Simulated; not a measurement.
Coupled-cluster diagnostics for Cr(CH)F3 (CHCrF3).

Geometry of the singlet (PBE0-D4/def2-SVP):

```xyz
6

Cr    0.114    0.093   -0.467
C    -0.252   -0.206    1.033
H    -0.507   -0.415    2.080
F    -1.312   -0.229   -1.335
F     1.388   -0.974   -0.825
F     0.569    1.731   -0.485
```

Correlated methods freeze 9 core orbitals; core or outer-core shells of Cr are correlated, in sets that lack core-valence functions.

Task: Estimate the CCSD(T) correlation energy, the shares of MP2 and (T), T1 and the reference's ⟨S²⟩ for: charge 0, singlet, own geometry in def2-TZVPP; and the rough time on 4 threads of Intel Xeon on a shared host.

Result: 
```csv
state,basis,correlation (eV),MP2 share (%),(T) share (%),T1,⟨S²⟩ (pure),wall time,remarks
"charge 0, singlet, own geometry",def2-TZVPP,-45.487,97.6,5.7,0.068,0.00 (0.00),4 min,"large T1, restricted SCF unstable"
```
Customary marks for T1 are 0.02 (closed shells), 0.045 (open shells) and about 0.05 (3d metals). T1 exceeds 0.02 in 1 of 1 rows and 0.045 in 1; the higher it lies, the less the single-reference result can be trusted.
